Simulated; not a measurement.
Isomers of CH₃FGeO, relaxed with PBE0-D4/def2-TZVP; electronic energies, one conformer each and not always the lowest. Functionals use def2-TZVPP; CBS adds triple-zeta CCSD(T) − MP2 to the MP2 limit of def2-TZVPP and def2-QZVPP.

Outer-core shells of Ge are correlated without core-valence functions. Scalar relativity is left out up to krypton. Spin–orbit coupling is left out.

**Question.** Order them by energy at frozen-core CCSD(T)/CBS, lowest first. (Best estimate.)
A. `F[CH]1[O][GeH2]1`
B. `[F][GeH]1[CH2][O]1`
C. `C[O][Ge][F]`

**Answer.** C (0.0 kJ/mol), B (177.5 kJ/mol), A (285.1 kJ/mol).

**Question.** How do ωB97M-V, B2PLYP, r2SCAN-D4, MP2/CBS(def2) place them (kJ/mol, against `C[O][Ge][F]`)? (Estimate.)

**Answer.** The calculation gave: 
| isomer | ωB97M-V | B2PLYP | r2SCAN-D4 | MP2/CBS(def2) |
| --- | --- | --- | --- | --- |
| `[F][GeH]1[CH2][O]1` | 191.2 | 188.1 | 170.3 | 171.9 |
| `F[CH]1[O][GeH2]1` | 292.1 | 293.3 | 266.1 | 288.2 |

Wall times of runs on species here (7 atoms): PBE0-D4/def2-TZVPP single point (3 runs), 2.3 to 3.1 s each; PBE0-D4/def2-TZVP vibrational analysis (3 runs), 54 s to 1.8 min each. They ran on 2 to 4 threads of Arm Neoverse V1 (where recorded). Some hosts were shared with other jobs. The program was a development build.
